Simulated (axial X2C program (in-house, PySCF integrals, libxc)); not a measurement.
**Spin–orbit effects down a group: molecules with H, PBE0**

All values come from calculations with an in-house all-electron X2C program for linear molecules (integrals from PySCF), spin-free (one-electron X2C) or two-component (2c: spin–orbit coupling with atomic mean-field Coulomb and Gaunt terms, which also bring small scalar terms), in Dyall basis sets with cores contracted in-house; open shells are unrestricted.

Basis sets: As dyall-cv3z, Bi dyall-cv3z, H dyall-v3z, Mc dyall-cv3z, N dyall-av3z, P dyall-v3z, Sb dyall-cv3z.

```tsv
molecule	spin-free state	Re (Å)	ωe (cm⁻¹)	De (eV)	2c state	Re 2c (Å)	ωe 2c (cm⁻¹)	De 2c (eV)
NH	M_S = 1, Λ = 0	1.038	3312.9	3.69	Ω = 1	1.038	3312.8	3.69
PH	M_S = 1, Λ = 0	1.431	2364.2	3.17	Ω = 1	1.431	2363.6	3.17
AsH	M_S = 1, Λ = 0	1.528	2160.3	2.87	Ω = 1	1.529	2158.3	2.86
SbH	M_S = 1, Λ = 0	1.716	1934.4	2.58	Ω = 1	1.717	1927.9	2.52
BiH	M_S = 1, Λ = 0	1.792	1810.7	2.38	Ω = 0	1.816	1693.3	2.14
McH	M_S = 1, Λ = 0	1.897	1677.5	2.20	Ω = 0	2.072	1208.0	1.79
```

Q: Work out the shifts from the spin-free to the two-component result.

A: 

```csv
molecule,2c state,ΔRe (Å),Δωe (cm⁻¹),ΔDe (eV)
NH,Ω = 1,0.000,-0.1,0.00
PH,Ω = 1,0.000,-0.6,0.00
AsH,Ω = 1,0.001,-2.0,-0.01
SbH,Ω = 1,0.001,-6.5,-0.06
BiH,Ω = 0,0.024,-117.4,-0.24
McH,Ω = 0,0.175,-469.5,-0.41
```

Shifts of one unit in the last digit are rounding.

Each entry is the lowest single determinant of a limited PBE0 search at one distance. De goes to single-determinant-based atoms at the same level (for ions the charge split of lowest energy) and is withheld (n/a) where an atom does not fit its ground term or J level. Main or longest-lived isotopes. One determinant is a doubtful description, or other states lie close, for NH, PH, AsH, SbH, BiH, McH; these need not be ground states, and all values refer to the states named. Some open-shell Ω = 0 determinants are out of reach, so the Ω given for NH, PH, AsH, SbH need not be the lowest component. With several unpaired electrons the Ω given is that of one determinant, not necessarily of the lowest component. The functionals have no current term, which raises determinants with orbital currents.

Run times: 12 timed runs behind this (inputs of 2 atoms) took 1.1 to 8 s of wall time each (median 3.1 s), on one thread of various Arm Neoverse and Intel Xeon processors. The hosts were shared with other jobs, which can slow a run.
